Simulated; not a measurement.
`[BH2][Zn][NH2]` + H₂O → `[NH2][Zn][OH]` + BH₃ at 500 K and 1 bar (formal hydrolysis of a Zn–B bond).

Isolated molecules relaxed with PBE0-D4/def2-TZVP; ΔE leaves out vibrations. CCSD(T)/CBS is the MP2 limit (def2-TZVPP, def2-QZVPP) plus CCSD(T) − MP2 in def2-TZVPP, frozen cores. This one scheme is used for every species. Scalar relativity is left out up to krypton. One conformer a species, not always the lowest.

```json
{"species": "`[BH2][Zn][NH2]`", "CCSD(T)/CBS energy (Eh)": "-1860.24610", "H − E (kJ/mol)": "151.9", "S (J/(mol·K))": "362.1"}
{"species": "H₂O", "CCSD(T)/CBS energy (Eh)": "-76.37941", "H − E (kJ/mol)": "73.2", "S (J/(mol·K))": "206.3"}
{"species": "`[NH2][Zn][OH]`", "CCSD(T)/CBS energy (Eh)": "-1910.09198", "H − E (kJ/mol)": "132.5", "S (J/(mol·K))": "338.6"}
{"species": "BH₃", "CCSD(T)/CBS energy (Eh)": "-26.55200", "H − E (kJ/mol)": "86.8", "S (J/(mol·K))": "208.8"}
```

H − E and S are ideal-gas, rigid-rotor, harmonic terms from PBE0-D4/def2-TZVP, for one conformer and one mirror image of each species. 1 Eh = 2625.50 kJ/mol, R = 8.31446 J/(mol·K).

By hand: ΔE, ΔH, ΔS and ΔG.

ΔE = (-1910.09198) + (-26.55200) − (-1860.24610) − (-76.37941) = -0.01847 Eh = -48.5 kJ/mol. Δ(H − E) = 132.5 + 86.8 − 151.9 − 73.2 = -5.8, so ΔH = -54.3 kJ/mol. ΔS = 338.6 + 208.8 − 362.1 − 206.3 = -21.0 J/(mol·K). ΔG = -54.3 − 500 × (-21.0)/1000 = -43.8 kJ/mol.

By hand: the equilibrium constant, and the temperature at which ΔG would vanish if ΔH and ΔS stayed fixed.

log₁₀ K = −ΔG/(RT ln 10) = 4.6. ΔG = 0 at ΔH/ΔS = 2586 K, far beyond where these terms or the molecules hold.

ΔH outweighs TΔS. A doubt of 5 kJ/mol in ΔE shifts log₁₀ K by 0.5 here. Other conformers and mirror images would add mixing entropy, several J/(mol·K) or more a flexible species. These are equilibria of isolated gas molecules and say nothing of rates. Largest T1 diagnostic: 0.017 (customary marks: 0.02 for closed shells, 0.045 for open ones).

Wall-clock times of runs on species here (3 to 7 atoms): CCSD(T)/def2-TZVPP single point (2 runs), 0.3 to 0.85 s each on 2 threads; PBE0-D4/def2-TZVPP single point (4 runs), 0.2 to 2.8 s each on 2 to 4 threads; CCSD(T)/def2-QZVPP single point (2 runs), 1.4 to 4.6 s each on 2 threads; PBE0-D4/def2-TZVP relaxation (4 runs), 0.8 to 24 s each on 2 to 4 threads; PBE0-D4/def2-TZVP vibrational analysis (4 runs), 0.8 to 79 s each on 2 to 4 threads. The processor was Arm Neoverse V1 (where recorded). Some hosts were shared, and the program was a development build.
